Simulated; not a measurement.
Rn43+, 43 electrons, occupied as [Kr] 4d7 (the NIST ground configuration). All-electron calculation, non-relativistic Kohn-Sham, PBE, spin-polarised, spherical densities, point nucleus; open shells are filled with parallel spins first (spin-orbit coupling, left out, can overturn this in heavy ions); relativity is left out, which matters for an element this heavy. Program: a radial shooting solver on a logarithmic mesh with Libxc functionals.

Unscreened Slater integrals over Kohn-Sham orbitals (eV). They are taken over the spin-up orbitals.

F0(4d,4d): 69.932
F2(4d,4d): 35.770
F4(4d,4d): 24.405
F0(4d,4p): 68.586
F2(4d,4p): 35.154
G1(4d,4p): 42.613
G3(4d,4p): 27.612
F0(4d,4s): 68.160
G2(4d,4s): 32.486
F0(4p,4p): 67.555
F2(4p,4p): 35.331
F0(4p,4s): 67.160
G1(4p,4s): 45.221
F0(4s,4s): 66.818

Derived for the open shells (J is the average intra-shell exchange parameter used in DFT+U). 4d: Racah B = F2/49 - 5 F4/441 = 0.4533 eV, C = 35 F4/441 = 1.937 eV, C/B = 4.27, F4/F2 = 0.682, J = (F2 + F4)/14 = 4.298 eV.

The calculation behind this needed 0.15 s of wall time on one thread (processor not recorded).
